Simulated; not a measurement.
Si+, 13 electrons, occupied as [Ne] 3s2 3p1.

All-electron calculation, non-relativistic Kohn-Sham, MS2 meta-GGA, spin-polarised, spherical densities, point nucleus; open shells are filled with parallel spins first; meta-GGA in the generalised Kohn-Sham scheme. Program: a radial shooting solver on a logarithmic mesh with Libxc functionals.

Energy parts (eV):
part                      energy
total                  -7866.052
kinetic                 7854.473
electron-nucleus      -18626.427
Hartree                 3464.677
exchange-correlation    -558.775

Orbitals (lengths in bohr, moments of r in powers of bohr):
1s up: occ. 1; eigenvalue (eV) -1798.529; <r^2> 0.01672
1s down: occ. 1; eigenvalue (eV) -1798.430; <r^2> 0.01672
2s up: occ. 1; eigenvalue (eV) -152.1847; <r^2> 0.3813
2s down: occ. 1; eigenvalue (eV) -152.1204; <r^2> 0.3815
2p up: occ. 3; eigenvalue (eV) -106.2641; <r^2> 0.3632
2p down: occ. 3; eigenvalue (eV) -106.1233; <r^2> 0.3632
3s up: occ. 1; eigenvalue (eV) -20.0093; <r^2> 4.942
3s down: occ. 1; eigenvalue (eV) -18.5825; <r^2> 4.932
3p up: occ. 1; eigenvalue (eV) -12.1482; <r^2> 6.903
3p down: occ. 0; eigenvalue (eV) -10.9823; <r^2> 7.211

The highest occupied level is 3p up at -12.148 eV. Summed over all electrons, <r^2> = 19.75 bohr^2, which gives a Langevin (diamagnetic) susceptibility term of -15.6 x 10^-6 cm^3/mol. Virial ratio -V/T = 2.00147. The spin density at the nucleus is -0.1098 e/bohr^3 (1s -0.0533, 2s 0.0881, 3s -0.1447), a Fermi contact field of -5.76 T. Spin moment in Bohr magnetons: 1. The density falls to 0.001 e/bohr^3 at r = 3.91 bohr. The electron density at the nucleus is 1771 e/bohr^3. For comparison, the ionisation energy in NIST's Atomic Spectra Database is 16.346 eV (measured). In exact Kohn-Sham theory the highest level is minus the ionisation energy, but local and semilocal functionals leave it too shallow, through self-interaction and a potential that decays too fast; potentials with the right tail come closer.

The run behind this took 0.13 s on one thread (processor not recorded).
